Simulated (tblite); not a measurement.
Run record: tight-binding relaxation, `COC(=O)c1oc([SiH3])cp1`.

Computed with GFN2-xTB geometry optimisation, gas phase (tblite 0.8.0). Start geometry: from a force field or distance geometry. The command runs a driver script over a list of jobs; the input below is this job's line of settings and its coordinates in Å.

Command:
```bash
OMP_NUM_THREADS=1 python probes_run.py task.json out
```

Input:
```
{"job": {"kind": "relax", "xc": "GFN2-xTB", "basis": "xTB"}, "charge": 0, "multiplicity": 1}
C     -4.017400     0.028200     0.237200
O     -2.692500    -0.383900     0.139000
C     -1.586500     0.419600     0.308300
O     -1.653400     1.661800     0.541100
C     -0.256900    -0.195000     0.183900
O      0.834000     0.435200     0.293800
C      1.959700    -0.158000     0.169100
Si     3.599000     0.738300     0.347400
C      1.921400    -1.505600    -0.092100
P      0.236700    -2.023300    -0.184400
H     -4.497600    -0.322400     1.179200
H     -4.585000    -0.499000    -0.578000
H     -4.185500     1.111200     0.104000
H      4.587700    -0.240600     0.835400
H      3.459600     1.876000     1.270400
H      4.071300     1.220800    -0.942900
H      2.798300    -2.151300    -0.223500
```

Output:
```
step      E/eV     max force
  0    -834.60809    5.727
  1    -835.22019    3.480
  2    -835.34850    1.842
  3    -835.41891    0.833
  4    -835.47966    0.644
  5    -835.52442    0.788
  6    -835.58181    0.650
  7    -835.61234    0.508
  8    -835.63862    0.500
  9    -835.66101    0.436
... (25 lines left out)
 35    -835.74726    0.020
 36    -835.74732    0.024
 37    -835.74738    0.020
 38    -835.74742    0.016
 39    -835.74744    0.011
 40    -835.74745    0.010
 41    -835.74746    0.010
 42    -835.74748    0.014
 43    -835.74750    0.014
 44    -835.74751    0.008
```

«max force» is the largest atomic force in eV/Å.

Task: From which step on does the largest force stay under 0.1 eV/Å, and how much energy is left to gain from there?

Result: From step 23 (0.072 eV/Å), 5.6 meV above the end.

Main results: energy lowered by 26.3 kcal/mol over 44 steps; largest atomic force 0.008 eV/Å at the end.

Task: Where do the atoms end?

Result: 0.175 Å rms from the input after alignment:
```
atom  x, y, z in Å
C1    -3.8608   -0.0384    0.2094
O2    -2.5117   -0.4682    0.1127
C3    -1.5544    0.4626    0.3056
O4    -1.7662    1.6256    0.5404
C5    -0.2535   -0.1783    0.1743
O6     0.8644    0.5514    0.3263
C7     1.9634   -0.1902    0.1818
Si8    3.5882    0.7532    0.3527
C9     1.7162   -1.5090   -0.0862
P10   -0.0066   -1.8546   -0.1634
H11   -4.2666   -0.3353    1.1784
H12   -4.4166   -0.5255   -0.5897
H13   -3.9110    1.0479    0.1086
H14    4.5855   -0.1904    0.8575
H15    3.3538    1.8541    1.2806
H16    3.9737    1.2416   -0.9723
H17    2.4951   -2.2344   -0.2287
```

The run took 0.39 s on one thread of an Arm Neoverse V1, shared host with 32 logical CPUs at a one-minute load of 16.
Labels such as C1 count atoms from 1, the log's own numbers from 0.
